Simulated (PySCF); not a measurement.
# A survey of 29Si NMR shifts

Theory: structure optimised with GFN2-xTB, NMR shieldings at PBE0/pcSseg-1/GIAO, in PySCF (no solvent model, non-relativistic Hamiltonian, averaged over atoms made equivalent by symmetry, fast rotation or ring inversion, a single conformation).

Shieldings were converted by a linear fit to measured shifts: 29Si: δ = 279.94 − 0.822σ (rms 8.9 ppm, 72 shifts, 25.8 ppm with the 6 outliers that the fit left out vs TMS, solution or neat liquid). Occasional misses reach two or three times the rms, and more in compound classes unlike the fitted ones.

Question: Give the 29Si shifts of `O=C(C[SiH3])C(=O)[SiH2][SiH2]P`, `CS[SiH2]C1=CC[Si@@H]1F`, `CCOC(=O)/C(Cl)=C/[SiH2]C`, `Cl[C@H]1CO[Si@H](C2CC2)OC1`, `N#C[C@H]1CC[SiH2]OC1`.

Answer: 
```json
{"compound": "[O:1]=[C:2]([CH2:3][SiH3:4])[C:5](=[O:6])[SiH2:7][SiH2:8][PH2:9]", "environment": "Si4: silicon bonded to C, 3 H", "δ (ppm)": "-60.3"}
{"compound": "[O:1]=[C:2]([CH2:3][SiH3:4])[C:5](=[O:6])[SiH2:7][SiH2:8][PH2:9]", "environment": "Si8: silicon bonded to P, Si, 2 H", "δ (ppm)": "-70.1"}
{"compound": "[O:1]=[C:2]([CH2:3][SiH3:4])[C:5](=[O:6])[SiH2:7][SiH2:8][PH2:9]", "environment": "Si7: silicon bonded to C, Si, 2 H", "δ (ppm)": "-71.3"}
{"compound": "[CH3:1][S:2][SiH2:3][C:4]1=[CH:5][CH2:6][Si@@H:7]1[F:8]", "environment": "Si7: silicon bonded to 2 C, F, H, in a 4-membered ring", "δ (ppm)": "0.5"}
{"compound": "[CH3:1][S:2][SiH2:3][C:4]1=[CH:5][CH2:6][Si@@H:7]1[F:8]", "environment": "Si3: silicon bonded to C, S, 2 H", "δ (ppm)": "-40.6"}
{"compound": "CCOC(=O)/C(Cl)=C/[SiH2]C", "environment": "silicon bonded to 2 C, 2 H", "δ (ppm)": "-52.4"}
{"compound": "Cl[C@H]1CO[Si@H](C2CC2)OC1", "environment": "silicon bonded to C, 2 O, H, in a 6-membered ring", "δ (ppm)": "-19.1"}
{"compound": "N#C[C@H]1CC[SiH2]OC1", "environment": "silicon bonded to C, O, 2 H, in a 6-membered ring", "δ (ppm)": "-25.4"}
```

Question: Order these by 29Si shift, lowest first.
A. C=CC[C@@H](C#N)O[SiH3]
B. CN[Si@H]1C[C@@H](C)C1
C. C[C@@H]1CCN([SiH3])C1
D. [SiH3]C1C=CPC=C1

Answer: D (-80.4 ppm, silicon bonded to C, 3 H), C (-54.3 ppm, silicon bonded to N, 3 H), A (-34.3 ppm, silicon bonded to O, 3 H), B (-21.7 ppm, silicon bonded to 2 C, N, H, in a 4-membered ring).

Run times: 9 timed runs behind this (PBE0/pcSseg-1 NMR shielding; inputs of 16 to 21 atoms) needed 29 s to 2 min of wall time each (median 70 s), on one thread of various Arm Neoverse and Intel Xeon processors (where recorded). Some hosts were shared with other jobs.
